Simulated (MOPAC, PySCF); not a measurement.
[Au(CO)(CH3)], neutral singlet in the gas phase. 

Cartesian coordinates (Å):
```xyz
7

Au     0.0272     0.0402     0.0589
O      0.4057     2.4421     1.9943
C      0.2709     1.5523     1.2809
C     -0.2374    -1.5407    -1.2255
H     -0.5295    -2.4561    -0.6699
H      0.6985    -1.7588    -1.7810
H     -1.0337    -1.3182    -1.9660
```
Charge 0, spin multiplicity 1.

All levels are single points at this geometry (PBE-D3(BJ)/def2-SVP); Pople sets use spherical d functions. Orbital energies aren't observables, and empty levels follow the basis.

| level | HOMO (eV) | LUMO (eV) | gap (eV) | dipole (D) | vertical IE, Delta-SCF (eV) |
|---|---|---|---|---|---|
| B3LYP-D3(BJ)/def2-TZVP in PySCF | -7.27 | -2.25 | 5.02 | 1.63 | – |
| PBE-D3(BJ)/def2-TZVP in PySCF | -6.47 | -2.93 | 3.54 | 1.35 | – |
| TPSSh-D3(BJ)/def2-TZVP in PySCF | -6.84 | -2.42 | 4.42 | 1.54 | – |
| B3LYP/6-311+G** (LANL2DZ on Au) in PySCF | -7.29 | -2.40 | 4.90 | 1.80 | – |
| B3LYP/6-31G* (LANL2DZ on Au) in PySCF | -7.19 | -2.26 | 4.93 | 1.96 | 9.55 |
| B3LYP/LANL2DZ in PySCF | -7.27 | -2.56 | 4.71 | 1.71 | – |
| BP86/6-31G* (LANL2DZ on Au) in PySCF | -6.56 | -3.06 | 3.51 | 1.67 | – |
| M06-2X/6-31G* (LANL2DZ on Au) in PySCF | -8.25 | -1.10 | 7.15 | 2.42 | – |
| PBE/6-31G* (LANL2DZ on Au) in PySCF | -6.42 | -2.94 | 3.48 | 1.69 | 9.57 |
| SVWN5/6-31G* (LANL2DZ on Au) in PySCF | -6.73 | -3.19 | 3.53 | 1.49 | 9.94 |
| HF/6-31G* (LANL2DZ on Au) in PySCF | -9.41 | 1.07 | 10.48 | 2.93 | 8.11 |
| PM6 in MOPAC | -9.28 | -0.77 | 8.52 | 2.62 | – |
| PM7 in MOPAC | -8.59 | 0.49 | 9.09 | 1.79 | – |
